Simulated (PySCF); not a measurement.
**Optical rotation: `Cl/C=C1/C[C@@H](Cl)[Si@@H]1Cl`, C4H5Cl3Si**

Cartesian coordinates in Å; atom numbers follow the order of the lines, from 1:
```xyz
13

Cl    2.139    1.868    1.794
C     1.714    0.326    1.166
C     0.609    0.133    0.466
C     0.113   -1.155   -0.150
C    -1.054   -0.574   -0.970
Cl   -2.605   -1.401   -0.663
Si   -0.826    1.183   -0.183
Cl   -0.400    2.661   -1.464
H     2.431   -0.449    1.401
H     0.859   -1.667   -0.756
H    -0.240   -1.847    0.615
H    -0.890   -0.653   -2.044
H    -1.853    1.574    0.769
```

Method: PySCF 2.14.0, TDDFT CAM-B3LYP/aug-cc-pVDZ circular dichroism and optical rotation, one conformer, gas phase. Geometry: GFN2-xTB.

Stereocentres: C5 R, Si7 R.

Task: What is the specific rotation at 633, 589.3, 546, 436, 405, 365, 355 nm?

Result: [α] in deg dm⁻¹ (g/mL)⁻¹:
| λ (nm) | origin-invariant length gauge | modified velocity gauge | length gauge (centre of mass) | isotropic polarisability (au) |
| --- | --- | --- | --- | --- |
| 633 | +128.1 | +122.6 | +128.0 | 116.5 |
| 589.3 | +152.9 | +146.5 | +152.8 | 117.0 |
| 546 | +186.0 | +178.4 | +185.7 | 117.8 |
| 436 | +350.4 | +337.5 | +349.8 | 120.9 |
| 405 | +442.9 | +427.4 | +442.0 | 122.4 |
| 365 | +637.8 | +617.4 | +636.3 | 125.2 |
| 355 | +709.2 | +687.2 | +707.5 | 126.1 |

Task: And for the mirror image at 589.3 nm?

Result: -152.9 deg dm⁻¹ (g/mL)⁻¹ (origin-invariant length gauge): the same size and the opposite sign.

Task: What is the molar rotation [Φ] = [α]·M/100 of the geometry above at 589.3 nm?

Result: With M = 187.52 g/mol, +286.8 deg cm² dmol⁻¹ (origin-invariant length gauge).

The first excitation lies at 5.54 eV (224 nm) with R = +65.4 × 10⁻⁴⁰ esu² cm² (velocity form).

Timing: the PySCF run behind this (13 atoms in its input) took 3.6 min (wall time) on one thread of Arm Neoverse V1, with a peak memory of 1.2 GiB. The host was shared, so the time is rough.
